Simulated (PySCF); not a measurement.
A side-by-side comparison of computed properties.

First species: C₆H₄NO₂P.
Geometry (GFN2-xTB, Å), atoms numbered from 1 in this order:
```xyz
14
C6H4NO2P angstrom
C     -2.0850    0.1401    0.3949
C     -1.1245   -0.9661    0.0688
O     -1.4507   -2.1279   -0.0322
C      0.2896   -0.6234   -0.1378
P      1.4177   -1.9449   -0.5154
C      2.6413   -0.7408   -0.5735
O      2.2607    0.5143   -0.3384
C      0.9478    0.5929   -0.0941
C      0.4053    1.8639    0.1707
N     -0.0415    2.8977    0.3876
H     -3.0825   -0.2719    0.5255
H     -1.7758    0.6480    1.3064
H     -2.0948    0.8752   -0.4077
H      3.6917   -0.8574   -0.7769
```

Second species: C₆H₁₃P.
SMILES with atom numbers: `[CH2:1]=[C:2]([CH3:3])[PH:4][CH:5]([CH3:6])[CH3:7]` (hydrogens: H8, H9 on C1; H10, H11, H12 on C3; H13 on P4; H14 on C5; H15, H16, H17 on C6; H18, H19, H20 on C7)

Levels: wB97X-D/def2-SVPD for dipole moment, HOMO energy, LUMO energy, HOMO–LUMO gap, static isotropic polarisability and electronic spatial extent ⟨r²⟩ about the centre of nuclear charge; TDDFT wB97X-D/def2-SVPD for lowest singlet excitation; TDA wB97X-D/def2-SVPD for lowest triplet excitation (Tamm–Dancoff); GFN2-xTB for rotational constant A and rotational constant C. Geometries: GFN2-xTB. Each species is one conformer at its optimised geometry, gas phase, non-relativistic unless stated; the electronic structure was computed with PySCF and density fitting.

Dipoles, sizes and rotational constants follow the conformer. The torsions of the flexible species, by atom-mapped SMILES:
- `[CH3:1][C:2](=[O:3])[c:4]1[p:5][cH:6][o:7][c:8]1[C:9]#[N:10]`: C1–C2–C4–P5 180°
- `[CH2:1]=[C:2]([CH3:3])[PH:4][CH:5]([CH3:6])[CH3:7]`: C1–C2–P4–C5 111°, C2–P4–C5–C6 -50°

Values for the first species:

| Quantity | Value |
| --- | --- |
| Dipole moment | 1.97 D |
| HOMO energy | -9.56 eV |
| LUMO energy | -1.06 eV |
| HOMO–LUMO gap | 8.50 eV |
| Lowest singlet excitation | 3.80 eV |
| Lowest triplet excitation (Tamm–Dancoff) | 3.19 eV |
| Static isotropic polarisability | 103.1 au |
| Electronic spatial extent ⟨r²⟩ about the centre of nuclear charge | 1525 bohr² |
| Rotational constant A | 1.445 GHz |
| Rotational constant C | 0.689 GHz |

(1) Estimate the same properties for the second species, and the change in each.

Answers

(1) 
| property | first | second | second less first |
| --- | --- | --- | --- |
| dipole moment | 1.97 D | 1.33 D | -0.64 D |
| HOMO energy | -9.56 eV | -8.33 eV | +1.23 eV |
| LUMO energy | -1.06 eV | 1.77 eV | +2.83 eV |
| HOMO–LUMO gap | 8.50 eV | 10.10 eV | +1.60 eV |
| lowest singlet excitation | 3.80 eV | 5.87 eV | +2.07 eV |
| lowest triplet excitation (Tamm–Dancoff) | 3.19 eV | 4.25 eV | +1.06 eV |
| static isotropic polarisability | 103.1 au | 99.5 au | -3.6 au |
| electronic spatial extent ⟨r²⟩ about the centre of nuclear charge | 1525 bohr² | 1128 bohr² | -397 bohr² |
| rotational constant A | 1.445 GHz | 3.416 GHz | +1.971 GHz |
| rotational constant C | 0.689 GHz | 1.260 GHz | +0.571 GHz |

On the first: A dipole of 1.97 D is allowed in Cs, and pure rotational transitions are dipole-allowed. In wavenumbers S1 is 30700 cm⁻¹ (1 eV = 8065.54 cm⁻¹).

On the second: No computed singlet falls in the visible range (750 to 380 nm, 1.65 to 3.26 eV); S1 lies 2.61 eV above its blue end. The 8 singlets span 5.87 to 7.80 eV, and their oscillator strengths add up to 0.62.

Of two timed runs behind this (TDDFT wB97X-D/def2-SVPD; inputs of 14 to 20 atoms), the shorter needed 53 s of wall time and the longer 2.7 min, on one thread of Arm Neoverse V2 (where recorded). Some hosts were shared with other jobs, which can slow a run.
